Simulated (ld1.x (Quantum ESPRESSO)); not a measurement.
# BLYP TM dataset for bismuth, scalar-relativistic all-electron reference.

The input file (ld1.x (Quantum ESPRESSO) 7.5):

```
&input
   title='Bi', zed=83., rel=1, dft='BLYP', iswitch=3,
   config='[Xe] 4f14 5d10 6s2 6p3',
   nld=3, rlderiv=1.95, eminld=-14.0, emaxld=5.0, deld=0.04
 /
 &inputp
   pseudotype=2, tm=.true., lloc=2,
   nlcc=.true., rcore=0.40,
   file_pseudopw='Bi.UPF', file_wfcaegen='ae.wfc', file_wfcncgen='nc.wfc', file_beta='beta', file_chi='chi'
 /
3
5S  1  0   2.00   0.00  1.25  1.25  0.0
5P  2  1   6.00   0.00  0.40  0.40  0.0
5D  3  2  10.00   0.00  1.80  1.80  0.0
 &test
   configts(1)='5s2 5p6 5d10 6s2 6p3'
 /
```

Command:

```bash
ld1.x < Bi.in > Bi.out
```

The program printed (shortened: banner, matrices, multipoles, cross overlaps and the repeated all-electron block are left out):

```
[... start of the log left out ...]
     Message from routine run_pseudo:
     Warning: convergence not achieved
     Computing logarithmic derivative in   1.93950
     Computing the partial wave expansion
     R is outside the sphere for l=    0 j= 0.00
     R is outside the sphere for l=    1 j= 0.00
       no projector for channel:   2

     ---------------------- Testing the pseudopotential ----------------------

     Bi
     scalar relativistic calculation

     atomic number is 83.00   valence charge is 23.00
     dft =BLYP   lsd =0 sic =0 latt =0  beta=0.20 tr2=1.0E-14
     mesh =1283 r(mesh) = 100.09897 xmin = -7.00 dx = 0.01250

     n l     nl             e AE (Ry)        e PS (Ry)    De AE-PS (Ry)
     1 0     5S   1( 2.00)      -11.58562       -5.61299       -5.97264  !
     2 1     5P   1( 6.00)       -7.02825       -7.02825        0.00000
     3 2     5D   1(10.00)       -1.97326       -0.16718       -1.80608  !
     2 0     6S   1( 2.00)       -1.05647       -0.53563       -0.52084  !
     3 1     6P   1( 3.00)       -0.32774       -0.09832       -0.22942  !

     eps = 5.9E+00  iter =201

     Etot =  -43063.727669 Ry,  -21531.863834 Ha, -585911.863392 eV
     Etotps =  -256.123061 Ry,    -128.061530 Ha,   -3484.731764 eV

     Ekin =     -56.433509 Ry,     -28.216755 Ha,    -767.817009 eV
     Encl =       0.000000 Ry,       0.000000 Ha,       0.000000 eV
     Ehrt =       0.000000 Ry,       0.000000 Ha,       0.000000 eV
     Ecxc =    -199.689551 Ry,     -99.844776 Ha,   -2716.914755 eV
     (Ecc =    -199.689551 Ry,     -99.844776 Ha,   -2716.914755 eV)

     ---------------------- End of pseudopotential test ----------------------
```

The run took about 3 s on one core of a shared server CPU.
